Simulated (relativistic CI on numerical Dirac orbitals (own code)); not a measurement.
# Level scheme of Bk⁶⁺

Calculated at this level of theory: Dirac-Coulomb-Breit CI, KLI orbitals optimised for each configuration, model QED (radiative potential, 1s self-energy scaled to tabulated hydrogen-like ionisation energies), valence Slater integrals scaled by 0.85 (own radial code, finite nucleus).

CI space (outside the closed core [Rn]): 5f⁵.

The lowest level is 5f⁵ ⁶H°5/2, with 58 % of that term; Hund's rules for 5f⁵ give ⁶H° with J = 5/2, in agreement.

```
No.  Configuration  Term     J  E (eV)   %  Landé g
  1            5f⁵   ⁶H°   5/2  0.0000  58    0.464
  2            5f⁵   ⁶H°   7/2  0.7761  76    0.875
  3            5f⁵   ⁶F°   5/2  1.3670  37    1.080
  4            5f⁵   ⁶H°   9/2  1.4158  82    1.064
  5            5f⁵   ⁶F°   3/2  1.4351  61    0.938
  6            5f⁵   ⁶F°   1/2  1.5493  77   -0.486
  7            5f⁵   ⁶H°  11/2  1.9079  74    1.155
  8            5f⁵   ⁶F°   7/2  2.0455  60    1.297
  9            5f⁵   ⁶H°  13/2  2.2738  57    1.186
 10            5f⁵   ⁴I°  15/2  2.3279  23    1.090
 11            5f⁵   ⁶F°   9/2  2.6284  67    1.351
 12            5f⁵   ⁶F°   5/2  2.8114  43    0.979
 13            5f⁵   ⁴M°  15/2  3.0441  38    1.067
 14            5f⁵   ⁶F°  11/2  3.1286  54    1.310
 15            5f⁵   ⁴F°   3/2  3.1616  69    0.599
 16            5f⁵   ⁴I°   9/2  3.2925  59    0.852
 17            5f⁵   ⁴L°  13/2  3.3360  46    0.957
 18            5f⁵   ⁴K°  11/2  3.3521  46    0.974
 19            5f⁵   ⁴P°   5/2  3.4811  32    1.360
 20            5f⁵   ⁴G°   7/2  3.6434  43    1.043
 21            5f⁵   ⁴M°  17/2  3.7463  65    1.008
 22            5f⁵   ²P°   1/2  3.8350  67    0.422
 23            5f⁵   ⁶P°   3/2  4.0532  48    1.944
 24            5f⁵   ⁴G°   9/2  4.2135  47    1.074
 25            5f⁵   ⁴L°  15/2  4.2377  47    1.007
 26            5f⁵   ⁴M°  19/2  4.3208  59    1.059
 27            5f⁵   ⁴H°   7/2  4.3530  35    0.851
 28            5f⁵   ⁴F°   5/2  4.4354  52    0.887
 29            5f⁵   ⁴H°  11/2  4.4738  35    1.108
 30            5f⁵   ⁴I°   9/2  4.4759  26    1.041
 31            5f⁵   ⁴K°  13/2  4.5299  51    0.950
 32            5f⁵   ⁴M°  21/2  4.5686  50    1.082
 33            5f⁵   ²K°  15/2  4.6108  28    1.082
 34            5f⁵   ⁴L°  17/2  4.6927  36    1.024
 35            5f⁵   ⁴D°   7/2  4.8237  42    1.438
 36            5f⁵   ⁴I°  11/2  4.8282  52    0.954
 37            5f⁵   ⁴I°  13/2  4.8298  44    1.067
 38            5f⁵   ⁶P°   5/2  4.9024  32    1.393
 39            5f⁵   ⁴H°  13/2  4.9785  25    1.082
 40            5f⁵   ⁴D°   3/2  5.0828  40    1.290
 41            5f⁵   ⁴G°   9/2  5.1504  23    1.055
 42            5f⁵   ⁴G°   7/2  5.2081  54    0.980
 43            5f⁵   ⁴F°   7/2  5.2806  45    1.127
 44            5f⁵   ⁴G°   5/2  5.2874  61    0.770
 45            5f⁵   ²I°  11/2  5.3480  22    1.078
```

Energies count from the lowest computed level; ° marks odd parity.

The mean weight of the leading LS term, summed over parents, in these 45 levels is 49 %, and that of the leading jj configuration (from the same eigenvectors) 58 %.

One configuration and one scale for all Slater integrals: terms of lower spin can come out thousands of cm⁻¹ low, and their order can be wrong.

LS names give the leading component of a level, which can be under half, so a name can repeat, a term be missing and a line seem to break the LS rules.

The calculation behind this needed 0.18 s on one thread (processor not recorded).
